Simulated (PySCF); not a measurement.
**Orbital energies, ionisation energy and electron affinity**

Compound: W(CMe)F3, C2H3F3W (singlet state).
Cartesian coordinates in Å at the PBE0-D3(BJ)/def2-SVP level; atoms count from 1:
```xyz
9
C2H3F3W angstrom
W     -0.0039    0.0112   -1.6032
C      0.0042   -0.0030    0.1334
C      0.0049   -0.0112    1.5984
H      0.5367    0.8688    1.9954
H     -1.0254    0.0070    1.9897
H      0.5020   -0.9152    1.9863
F      1.8159    0.0219   -2.0460
F     -0.9257    1.5897   -2.0122
F     -0.9087   -1.5691   -2.0417
```

Level: CAM-B3LYP/def2-SVPD (PySCF). Frontier orbitals with their largest atomic shares (Löwdin; up to four atoms above 4 %):

```csv
orbital,ε (eV),main atoms
HOMO−3,-13.71,"C3 24 %, F9 24 %, F7 23 %, H5 10 %"
HOMO−2,-12.65,"C2 36 %, W1 22 %, C3 22 %, F7 4 %"
HOMO−1,-8.74,?
HOMO,-8.74,?
LUMO,-0.58,"W1 62 %, F8 12 %, F9 10 %, C2 7 %"
LUMO+1,-0.57,"W1 62 %, F7 13 %, F9 8 %, C2 7 %"
LUMO+2,0.05,"W1 55 %, C2 12 %, C3 8 %, F8 6 %"
```

Q: What vertical ionisation energy does ΔSCF give, and how far is −ε(HOMO) from it?

A: ΔSCF: 9.66 eV (932 kJ/mol; threshold wavelength 128 nm); ⟨S²⟩ of the doublet left behind is 0.753, against 0.75 for a pure doublet. −ε(HOMO) is 8.74 eV, 0.92 eV below it. For the exact functional −ε(HOMO) would equal the first vertical ionisation energy; CAM-B3LYP (range-separated hybrid) falls short of its own ΔSCF value by 10 %.

Q: On which atoms does the HOMO lie?

A: HOMO: W1 38 %, C2 34 %, F8 10 %, C3 7 %; HOMO−1: W1 38 %, C2 34 %, F9 8 %, C3 7 %. These 2 orbitals lie within 0.02 eV of one another. The HOMO−2 lies 3.91 eV lower.

Q: And the vertical electron affinity, the fundamental gap, Mulliken's electronegativity and the hardness (with the factor ½)?

A: EA = -0.08 eV by ΔSCF (−ε(LUMO) = 0.58 eV); a negative value means that the added electron isn't bound at this geometry and level, and the number then depends on the basis. IE − EA = 9.74 eV against an orbital gap of 8.16 eV; (IE + EA)/2 = 4.79 eV; (IE − EA)/2 = 4.87 eV. Parr's electrophilicity index (IE + EA)²/[8(IE − EA)] is 1.18 eV.

Q: What total energies stand behind the ΔSCF value?

A: E(N) = -444.32176 Eh and E(N − 1) = -443.96659 Eh at the same geometry, 0.35517 Eh apart. With one more electron, E(N + 1) = -444.31871 Eh.

Q: With α = 62.3 au, estimate the like-pair dispersion coefficient by London's formula C6 = (3/4)α²I.

A: I = 0.3552 Eh, so C6 ≈ 1030 au, a rough estimate.

Q: How many of the 10 lowest singlet excitations (vertical TDDFT, same level) lie below the ionisation energy?

A: All 10; they run from 3.50 to 5.98 eV.

Isolated species at its PBE0-D3(BJ)/def2-SVP geometry, gas phase. Atoms past krypton carry effective core potentials; spin–orbit coupling is left out.

The TDDFT CAM-B3LYP/def2-SVPD run behind this (9 atoms in its input) took 1.7 min of wall time on one thread (processor not recorded).
